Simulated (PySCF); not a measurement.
C3H12AlGeN, singlet, at a GFN2-xTB geometry (such geometries of metal compounds can be far from the true shape).

PySCF was given this input:
```python
from pyscf import gto, scf, dft

mol = gto.M(
    atom='''
Al   -0.24810017   -0.39529288    0.64871324
Ge    1.71563222    0.08263356   -0.70739262
H     1.75233759   -0.35501745   -2.15731633
H     2.19389261    1.51248769   -0.85550469
H     2.99325330   -0.56351759   -0.21391799
C    -0.17680299   -1.54431554    2.26631963
H    -0.83342961   -2.41892702    2.18921359
H    -0.48362297   -1.01058153    3.17356356
H     0.83584417   -1.92380193    2.44971822
N    -1.75457467    0.38648820    0.05061315
C    -1.81651951    1.22341288   -1.13401171
C    -3.04465524    0.25135449    0.69849513
H    -2.50318064    0.80708503   -1.88104202
H    -2.15496653    2.23740193   -0.88877654
H    -0.81592808    1.28595585   -1.57528542
H    -3.43527526    1.22484686    1.01866187
H    -3.78322193   -0.20463301    0.02814651
H    -2.93074247   -0.38489338    1.57672101
''',
    basis='pcseg-0',
    verbose=4,
    max_memory=1800,
)

mf = dft.RKS(mol)
mf.xc = 'camb3lyp'
mf = mf.density_fit(auxbasis='def2-universal-jkfit')
mf.kernel()
```

Problem. Estimate the Mulliken (on the basis functions themselves) charges in atom order that DF-CAMB3LYP/pcseg-0 (PySCF) returns for this input.

Solution. Al1 1.30, Ge2 -0.30, H3 -0.03, H4 -0.03, H5 -0.03, C6 -1.13, H7 0.21, H8 0.21, H9 0.22, N10 -1.00, C11 -0.31, C12 -0.30, H13 0.19, H14 0.19, H15 0.23, H16 0.19, H17 0.19, H18 0.20

Problem. What number of basis functions does DF-CAMB3LYP/pcseg-0 give?

Solution. 95

Problem. What HOMO-LUMO gap does DF-CAMB3LYP/pcseg-0 give?

Solution. 7.91 eV
